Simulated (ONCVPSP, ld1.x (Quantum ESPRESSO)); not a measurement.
**Pseudopotentials across the periodic table**

Generated with ld1.x 7.5 (TM, RRKJ, ultrasoft, PAW), atompaw 4.2 or ONCVPSP 4.0.1. The cutoff is in Ry: for ld1.x and atompaw files where the sum of valence levels is converged to 10 mRy in a Bessel basis, for ONCV files where the hardest occupied wave has 1 mHa per electron of residual kinetic energy. The error is the largest all-electron minus pseudo excitation energy over each file’s own test configurations (ionisations up to +4, promotions, holes and added fractions of an electron), all of which were solved. The labels leave out finer settings (local radius, basis sizes, second energies), which also bear on the numbers. Spin-polarised tests are not counted. The rows are a selection from randomly drawn settings: files with unsolved tests, undetermined cutoffs or missed reference levels are left out.

A true bound ghost makes a file unfit for plane-wave use even where its test errors are small: the radial tests pick states by their node count and pass the ghost by.

```tsv
element	potential	cutoff (Ry)	largest error (meV)	bound ghosts
Li	ONCV, PBE, scalar-relativistic, rc 1.50/1.24 (sp), local smoothed, core correction no, reference 1s2 2s1, qcut 11.2/10.1, projectors 2/3	57	+1600	p
Se	ONCV, PBE, scalar-relativistic, rc 1.25/1.70/1.20 (spd), local smoothed, core correction yes, reference 3d10 4s2 4p4, qcut 5.3/3.9/13.8, projectors 2/3/2	151	-4.8	s, p
Te	ONCV, PBEsol, scalar-relativistic, rc 1.40/1.60/1.25 (spd), local smoothed, core correction no, reference 4s2 4p6 4d10 5s2 5p4, qcut 9.3/8.3/12.1, projectors 2/2/2	102	-25	none
Re	ONCV, PBE, scalar-relativistic, rc 1.65/1.65/1.85 (spd), local smoothed, core correction yes, reference 5s2 5p6 5d5 6s1.5, qcut 6/7.5/5.5, projectors 2/3/2	38	-18	none
Am	ONCV, LDA (Perdew-Wang 92), scalar-relativistic, rc 2.45/2.00/1.30/1.30 (spdf), local smoothed, core correction no, reference 5d10 5f7 6s2 6p6 7s1, qcut 4.3/4.6/12.5/11.6, projectors 3/2/2/2	109	+172	s, p
Cm	ONCV, PBE, non-relativistic, rc 2.95/2.95/3.15/1.15 (spdf), local smoothed, core correction no, reference 5f7 6s2 6p6 6d1 7s2, qcut 5.3/4/6/10, projectors 2/3/2/1	272	+8.2	s
```

(1) Fill in the row for B: RRKJ, PBE, scalar-relativistic, rc 1.20/2.00/2.05 (spd), local d, core correction yes, reference 2s2 2p0.5.

(2) Fill in the row for Mg: ONCV, PBE, scalar-relativistic, rc 0.80/1.15/1.05 (spd), local smoothed, core correction yes, reference 2s2 2p6, qcut 18.6/10.9/9.9, projectors 2/2/2.

(3) Fill in the row for Ne: PAW, LDA (PZ), scalar-relativistic, rc 0.70/1.50 (sp), local smoothed, core correction yes, reference 2s2 2p6.

Answers

(1) cutoff 25 Ry, largest error +60 meV, bound ghosts: none.

(2) cutoff 190 Ry, largest error -0.4 meV, bound ghosts: none.

(3) cutoff 35 Ry, largest error +322 meV, bound ghosts: none.

Cost: 9 timed runs behind this took 1.8 to 14 s of wall time each (median 4.4 s), on one thread (processor not recorded).
